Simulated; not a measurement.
The same group exchange along the group B, Al, Ga, In.

Calculated with an electronic-structure code (gas phase, PBE0-D4/def2-TZVP geometries, no zero-point term in ΔE). CCSD(T)/CBS is the MP2 limit (def2-TZVPP, def2-QZVPP) plus CCSD(T) − MP2 in def2-TZVPP, frozen cores. Functionals use def2-TZVPP. def2 core potentials past Kr. For Ga, In, Se outer-core shells are correlated without core-valence functions, which leaves a few kJ/mol of doubt a bond. Scalar relativity is left out up to krypton. Each species was taken in one conformer, which may not be the lowest.

```csv
reaction,HF/CBS(def2) (kcal/mol),B2PLYP (kcal/mol)
`CB(Cl)Cl` + `OC(S)(S)[SeH]` → `ClB(Cl)[SeH]` + `CC(O)(S)S`,-19.9,-18.8
`[CH3][Al]([Cl])[Cl]` + `OC(S)(S)[SeH]` → `[Cl][Al]([Cl])[SeH]` + `CC(O)(S)S`,-38.4,-32.9
`[CH3][Ga]([Cl])[Cl]` + `OC(S)(S)[SeH]` → `[Cl][Ga]([Cl])[SeH]` + `CC(O)(S)S`,-36.4,-30.8
`[CH3][In]([Cl])[Cl]` + `OC(S)(S)[SeH]` → `[Cl][In]([Cl])[SeH]` + `CC(O)(S)S`,-40.8,-33.9
```

Give the CCSD(T)/CBS values in the same order. (Best estimate.)

The program gave: -19.3, -33.7, -30.2, -34.1 kcal/mol.

Largest T1 diagnostic: 0.012, for `[CH3][In]([Cl])[Cl]`.

Wall times of runs on species here (5 to 11 atoms): PBE0-D4/def2-TZVPP single point (10 runs), 1.6 to 20 s each; PBE0-D4/def2-TZVP vibrational analysis (9 runs), 49 s to 8.5 min each. They ran on 2 to 4 threads of Arm Neoverse V1 or Arm Neoverse V2 (where recorded). Some hosts were shared with other jobs. The program was a development build.
